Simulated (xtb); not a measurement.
xtb input (GFN2-xTB):

```bash
xtb mol.xyz --gfn 2 --sp --chrg 1 --uhf 2
```
mol.xyz:
```
2

Mg    -0.00000000    -0.00000000    -0.73115577
F      0.00000000     0.00000000     0.97487436
```

Output:

```
-----------------------------------------------------------
     |                   =====================                   |
     |                           x T B                           |
     |                   =====================                   |
     |                         S. Grimme                         |
     |          Mulliken Center for Theoretical Chemistry        |
     |                    University of Bonn                     |
      -----------------------------------------------------------

   xtb is free software: you can redistribute it and/or modify it under
   the terms of the GNU Lesser General Public License as published by
   the Free Software Foundation, either version 3 of the License, or
   (at your option) any later version.

   xtb is distributed in the hope that it will be useful,
   but WITHOUT ANY WARRANTY; without even the implied warranty of
   MERCHANTABILITY or FITNESS FOR A PARTICULAR PURPOSE.  See the
   GNU Lesser General Public License for more details.

   Cite this work as:
   * C. Bannwarth, E. Caldeweyher, S. Ehlert, A. Hansen, P. Pracht,
     J. Seibert, S. Spicher, S. Grimme, WIREs Comput. Mol. Sci., 2020, 11,
     e01493. DOI: 10.1002/wcms.1493

   for GFN2-xTB:
   * C. Bannwarth, S. Ehlert and S. Grimme., J. Chem. Theory Comput., 2019,
     15, 1652-1671. DOI: 10.1021/acs.jctc.8b01176
   for GFN1-xTB:
   * S. Grimme, C. Bannwarth, P. Shushkov, J. Chem. Theory Comput., 2017,
     13, 1989-2009. DOI: 10.1021/acs.jctc.7b00118
   for GFN0-xTB:
   * P. Pracht, E. Caldeweyher, S. Ehlert, S. Grimme, ChemRxiv, 2019, preprint.
     DOI: 10.26434/chemrxiv.8326202.v1
   for GFN-FF:
   * S. Spicher and S. Grimme, Angew. Chem. Int. Ed., 2020, 59, 15665-15673.
     DOI: 10.1002/anie.202004239

   for ALPB and GBSA implicit solvation:
   * S. Ehlert, M. Stahn, S. Spicher, S. Grimme, J. Chem. Theory Comput.,
     2021, 17, 4250-4261. DOI: 10.1021/acs.jctc.1c00471

   for ddCOSMO and CPCM-X implicit solvation:
   * M. Stahn, S. Ehlert, S. Grimme, J. Phys. Chem. A,
     2023, XX, XXXX-XXXX. DOI: 10.1021/acs.jpca.3c04382

   for DFT-D4:
   * E. Caldeweyher, C. Bannwarth and S. Grimme, J. Chem. Phys., 2017,
     147, 034112. DOI: 10.1063/1.4993215
   * E. Caldeweyher, S. Ehlert, A. Hansen, H. Neugebauer, S. Spicher,
     C. Bannwarth and S. Grimme, J. Chem. Phys., 2019, 150, 154122.
     DOI: 10.1063/1.5090222
   * E. Caldeweyher, J.-M. Mewes, S. Ehlert and S. Grimme, Phys. Chem. Chem. Phys.
     2020, 22, 8499-8512. DOI: 10.1039/D0CP00502A

   for sTDA-xTB:
   * S. Grimme and C. Bannwarth, J. Chem. Phys., 2016, 145, 054103.
     DOI: 10.1063/1.4959605

   in the mass-spec context:
   * V. Asgeirsson, C. Bauer and S. Grimme, Chem. Sci., 2017, 8, 4879.
     DOI: 10.1039/c7sc00601b
   * J. Koopman and S. Grimme, ACS Omega 2019, 4, 12, 15120-15133.
     DOI: 10.1021/acsomega.9b02011

   for metadynamics refer to:
   * S. Grimme, J. Chem. Theory Comput., 2019, 155, 2847-2862
     DOI: 10.1021/acs.jctc.9b00143

   for SPH calculations refer to:
   * S. Spicher and S. Grimme, J. Chem. Theory Comput., 2021, 17, 1701-1714
     DOI: 10.1021/acs.jctc.0c01306

   for ONIOM refer to:
   * C. Plett, A. Katbashev, S. Ehlert, S. Grimme, M. Bursch,
     Phys. Chem. Chem. Phys., 2023, 25, 17860-17868. DOI: 10.1039/D3CP02178E

   for DIPRO refer to:
   * J. Kohn, N. Gildemeister, S. Grimme, D. Fazzi, A. Hansen,
     J. Chem. Phys., 2023, just accepted.

   for PTB refer to:
   * S. Grimme, M. Mueller, A. Hansen, J. Chem. Phys., 2023, 158, 124111.
     DOI: 10.1063/5.0137838

   with help from (in alphabetical order)
   P. Atkinson, C. Bannwarth, F. Bohle, G. Brandenburg, E. Caldeweyher
   M. Checinski, S. Dohm, S. Ehlert, S. Ehrlich, I. Gerasimov, C. Hölzer
   A. Katbashev, J. Kohn, J. Koopman, C. Lavigne, S. Lehtola, F. März, M. Müller,
   F. Musil, H. Neugebauer, J. Pisarek, C. Plett, P. Pracht, F. Pultar,
   J. Seibert, P. Shushkov, S. Spicher, M. Stahn, M. Steiner, T. Strunk,
   J. Stückrath, T. Rose, and J. Unsleber

   ID    Z sym.   atoms
    1   12 Mg     1
    2    9 F      2

           -------------------------------------------------
          |                Calculation Setup                |
           -------------------------------------------------

           -------------------------------------------------
          |                 G F N 2 - x T B                 |
           -------------------------------------------------

        Reference                      10.1021/acs.jctc.8b01176
      * Hamiltonian:
        H0-scaling (s, p, d)           1.850000    2.230000    2.230000
        zeta-weighting                 0.500000
      * Dispersion:
        s8                             2.700000
        a1                             0.520000
        a2                             5.000000
        s9                             5.000000
      * Repulsion:
        kExp                           1.500000    1.000000
        rExp                           1.000000
      * Coulomb:
        alpha                          2.000000
        third order                    shell-resolved
        anisotropic                    true
        a3                             3.000000
        a5                             4.000000
        cn-shift                       1.200000
        cn-exp                         4.000000
        max-rad                        5.000000

          ...................................................
          :                      SETUP                      :
          :.................................................:
          :  # basis functions                  14          :
          :  # atomic orbitals                  13          :
          :  # shells                            5          :
          :  # electrons                         8          :
          :  max. iterations                   250          :
          :  Hamiltonian                  GFN2-xTB          :
          :  restarted?                      false          :
          :  GBSA solvation                  false          :
          :  PC potential                    false          :
          :  electronic temp.          300.0000000     K    :
          :  accuracy                    1.0000000          :
          :  -> integral cutoff          0.2500000E+02      :
          :  -> integral neglect         0.1000000E-07      :
          :  -> SCF convergence          0.1000000E-05 Eh   :
          :  -> wf. convergence          0.1000000E-03 e    :
          :  Broyden damping             0.4000000          :
          :  net charge                          1          :
          :  unpaired electrons                  2          :
          ...................................................

 iter      E             dE          RMSdq      gap      omega  full diag
   1     -2.5998952 -0.259990E+01  0.253E+01    2.42       0.0  T
   2     -4.5927564 -0.199286E+01  0.140E+01    6.60       1.0  T
   3     -4.6193593 -0.266030E-01  0.557E+00    6.50       1.0  T
   4     -4.6344779 -0.151185E-01  0.332E+00    6.48       1.0  T
   5     -4.6422526 -0.777473E-02  0.239E+00    6.74       1.0  T
   6     -4.6439643 -0.171175E-02  0.159E+00    6.74       1.0  T
   7     -4.6431278  0.836547E-03  0.411E+00    6.68       1.0  T
   8     -4.6461184 -0.299056E-02  0.273E-01    6.74       1.0  T
   9     -4.6461512 -0.328663E-04  0.128E-01    6.75       1.0  T
  10     -4.6461602 -0.898189E-05  0.404E-02    6.74       1.8  T
  11     -4.6461611 -0.925900E-06  0.571E-03    6.74      12.4  T
  12     -4.6461612 -0.302716E-07  0.333E-03    6.73      21.2  T
  13     -4.6461612 -0.158372E-08  0.472E-04    6.74     149.9  T
  14     -4.6461612 -0.173896E-10  0.157E-04    6.74     450.3  T

   *** convergence criteria satisfied after 14 iterations ***

         #    Occupation            Energy/Eh            Energy/eV
      -------------------------------------------------------------
         1        2.0000           -1.2208678             -33.2215
         2        1.9686           -0.9356955             -25.4616
         3        1.5157           -0.9324967             -25.3745
         4        1.5157           -0.9324967             -25.3745
         5        1.0000           -0.7009620             -19.0741 (HOMO)
         6                         -0.4534451             -12.3389 (LUMO)
         7                         -0.4534451             -12.3389
         8                         -0.4075518             -11.0900
         9                         -0.3153958              -8.5824
        10                         -0.3153958              -8.5824
       ...                                ...                  ...
        13                          0.3158403               8.5945
      -------------------------------------------------------------
                  HL-Gap            0.2475169 Eh            6.7353 eV
             Fermi-level           -0.7548203 Eh          -20.5397 eV

 transition dipole moment (au) for excitation:           4           5
     X       Y       Z
   0.1650   0.0725  -0.0000  total (au/Debye):    0.180   0.458
 dE (eV)             :    6.300
 oscillator strength :  0.70917E-02

 SCC (total)                   0 d,  0 h,  0 min,  0.001 sec
 SCC setup                      ...        0 min,  0.000 sec (  3.786%)
 Dispersion                     ...        0 min,  0.000 sec (  1.627%)
 classical contributions        ...        0 min,  0.000 sec (  0.721%)
 integral evaluation            ...        0 min,  0.000 sec ( 12.505%)
 iterations                     ...        0 min,  0.001 sec ( 55.336%)
 molecular gradient             ...        0 min,  0.000 sec ( 11.017%)
 printout                       ...        0 min,  0.000 sec ( 14.646%)

         :::::::::::::::::::::::::::::::::::::::::::::::::::::
         ::                     SUMMARY                     ::
         :::::::::::::::::::::::::::::::::::::::::::::::::::::
         :: total energy              -4.639126865241 Eh    ::
         :: gradient norm              0.082562691413 Eh/a0 ::
         :: HOMO-LUMO gap              6.735277685902 eV    ::
         ::.................................................::
         :: SCC energy                -4.646161166257 Eh    ::
         :: -> isotropic ES            0.207002605139 Eh    ::
         :: -> anisotropic ES         -0.001365481965 Eh    ::
         :: -> anisotropic XC         -0.000390224312 Eh    ::
         :: -> dispersion             -0.000273383723 Eh    ::
         :: repulsion energy           0.007034301016 Eh    ::
         :: add. restraining           0.000000000000 Eh    ::
         :: total charge               1.000000000366 e     ::
         :::::::::::::::::::::::::::::::::::::::::::::::::::::

           -------------------------------------------------
          |                Property Printout                |
           -------------------------------------------------

    * Orbital Energies and Occupations

         #    Occupation            Energy/Eh            Energy/eV
      -------------------------------------------------------------
         1        2.0000           -1.2208678             -33.2215
         2        1.9686           -0.9356955             -25.4616
         3        1.5157           -0.9324967             -25.3745
         4        1.5157           -0.9324967             -25.3745
         5        1.0000           -0.7009620             -19.0741 (HOMO)
         6                         -0.4534451             -12.3389 (LUMO)
         7                         -0.4534451             -12.3389
         8                         -0.4075518             -11.0900
         9                         -0.3153958              -8.5824
        10                         -0.3153958              -8.5824
        11                         -0.2636198              -7.1735
Note: The following floating-point exceptions are signalling: IEEE_UNDERFLOW_FLAG IEEE_DENORMAL
normal termination of xtb
        12                         -0.2636198              -7.1735
        13                          0.3158403               8.5945
      -------------------------------------------------------------
                  HL-Gap            0.2475169 Eh            6.7353 eV
             Fermi-level           -0.7548203 Eh          -20.5397 eV

     #   Z          covCN         q      C6AA      α(0)
     1  12 Mg       0.639     0.699   348.875    56.363
     2   9 F        0.639     0.301     7.175     3.161

 Mol. C6AA /au·bohr⁶  :        423.894130
 Mol. C8AA /au·bohr⁸  :      34013.626098
 Mol. α(0) /au        :         59.524485

Wiberg/Mayer (AO) data.
largest (>0.10) Wiberg bond orders for each atom

 ---------------------------------------------------------------------------
     #   Z sym  total        # sym  WBO       # sym  WBO       # sym  WBO
 ---------------------------------------------------------------------------
     1  12 Mg   0.531 --     2 F    0.531
     2   9 F    0.531 --     1 Mg   0.531
 ---------------------------------------------------------------------------

Topologies differ in total number of bonds
Writing topology from bond orders to xtbtopo.mol

molecular dipole:
                 x           y           z       tot (Debye)
 q only:        0.000       0.000      -0.411
   full:       -0.000      -0.000      -0.459       1.166
molecular quadrupole (traceless):
                xx          xy          yy          xz          yz          zz
 q only:       -1.178       0.000      -1.178       0.000       0.000       2.356
  q+dip:       -1.170       0.000      -1.170      -0.000      -0.000       2.339
   full:       -0.398       0.000      -0.398      -0.000      -0.000       0.796

           -------------------------------------------------
          | TOTAL ENERGY               -4.639126865241 Eh   |
          | GRADIENT NORM               0.082562691413 Eh/α |
          | HOMO-LUMO GAP               6.735277685902 eV   |
           -------------------------------------------------

------------------------------------------------------------------------
------------------------------------------------------------------------
 total:
 SCF:
```
